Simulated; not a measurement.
Dynamic dipole polarisability and lines of the lawrencium ion Lr2+, [Rn] 5f14 7s1. Calculated with a radial shooting solver on a logarithmic mesh with Libxc functionals: scalar-relativistic Kohn-Sham, LB94 model potential, spin-polarised, spherical densities, finite nucleus; open shells are filled with parallel spins first (spin-orbit coupling, left out, can overturn this in heavy ions); Fermi nuclear charge, rms radius of each element as measured or else 0.836 A^(1/3) + 0.57 fm. Time-dependent linear response with the Hartree and adiabatic LDA kernel, continuum included through the Sternheimer equations, no spin-orbit coupling, so fine structure and intercombination lines are absent. Lines are the poles of the dipole polarisability below minus the highest occupied eigenvalue, found on a grid refined at the orbital gaps; the lowest seven at most are given, and weak or close lines can be missed. The first line takes the name of the lowest orbital gap if no other gap lies below it; otherwise a line is named after a gap within 0.6 % of it, if that gap stands alone.

| photon energy (eV) | alpha (bohr^3) |
|---|---|
| 0 | 19.83 |
| 1.177 | 20.18 |
| 3.530 | 23.71 |
| 5.883 | 40.69 |
| 8.236 | -70.95 |
| 10.589 | -6.754 |
| 12.943 | 5.499 |
| 15.296 | 0.4761 |
| 17.649 | -1.417 |
| 20.002 | 2.092 |
| 22.355 | 3.987 |

Lines (eV, oscillator strength): 7.595 (163.2 nm, 7s-7p), f = 1.07; 13.177 (94.09 nm, unassigned), f = 0.0273; 15.168 (81.74 nm, unassigned), f = 0.114; 15.610 (79.43 nm, unassigned), f = 0.280; 18.633 (66.54 nm, 7s-9p), f = 0.00269. Higher lines, where found, are left out when the end of the mesh affects them. Those listed give 76 % of the static polarisability (sum of f/w^2). Orbital energy gaps for comparison: 7s-7p 7.614 eV; 5f-6d down 13.324 eV; 5f-6d 14.231 eV; 7s-8p 15.516 eV; 7s-9p 18.685 eV. At laser wavelengths: 1550 nm 19.99, 1064 nm 20.17, 780 nm 20.48, 532 nm 21.30, 355 nm 23.61, 266 nm 28.30, 193 nm 54.65 bohr^3.

Cost: the run behind this took 48 s (wall time) on one thread (processor not recorded).
